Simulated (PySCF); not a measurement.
## Bk²⁺ (berkelium, charge +2) across methods

[Rn] 5f8 7p1, one real determinant (an excited configuration). Computed with PySCF 2.14 in cc-pVDZ-X2C (9s8p6d4f1g, 100 functions), with scalar relativity by spin-free X2C-1e.

```
method   E (hartree)  mean ε 5f α (eV)  mean ε 5f β (eV)  mean ε 7p α (eV)  Σ⟨r²⟩ (bohr²)    ⟨S²⟩
   LDA     -32059.68           -26.068           -22.466           -12.772          67.96  15.752
  PBE0     -32077.26           -28.262           -24.376           -13.211          68.30  15.753
   UHF  -32068.34865           -34.366           -28.896           -14.089          69.67  15.758
r2SCAN     -32077.09           -26.272           -22.618           -12.778          68.12  15.754
```

(1) Estimate the same row for PBE.

⟨L²⟩ = 14.01 against 20 for a pure G term, so this real determinant mixes terms. Spin-orbit coupling, absent here, splits the open shell strongly.

Results:

(1) E (hartree) = -32078.23; mean ε 5f α (eV) = -25.921; mean ε 5f β (eV) = -22.454; mean ε 7p α (eV) = -12.773; Σ⟨r²⟩ (bohr²) = 68.16; ⟨S²⟩ = 15.752.
